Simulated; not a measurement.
All-electron atom: Al+ in [Ne] 3s2. All-electron calculation, Dirac Kohn-Sham, SOGGA, spin-unpolarised, spherical densities, finite nucleus; Fermi nuclear charge, rms radius 3.061 fm. Program: a radial shooting solver on a logarithmic mesh with Libxc functionals.

Normalised radial functions P(r) = r R(r) (large component), r in bohr:

r	2p1/2
0.01512	0.0149
0.02203	0.0299
0.03208	0.0589
0.04635	0.1118
0.06751	0.2073
0.09832	0.3643
0.1432	0.5947
0.2069	0.8720
0.3013	1.1314
0.4389	1.2343
0.6341	1.0854
0.9236	0.7224
1.345	0.3343
1.959	0.0960
2.831	0.0147
4.123	0.0008
6.004	0.0000
8.675	0.0000

2p1/2: eigenvalue -78.033 eV, 0 radial nodes, <r> = 0.602 bohr, 90 % of the charge inside 1.02 bohr.

The calculation behind this took 0.08 s of wall time on one thread (processor not recorded).
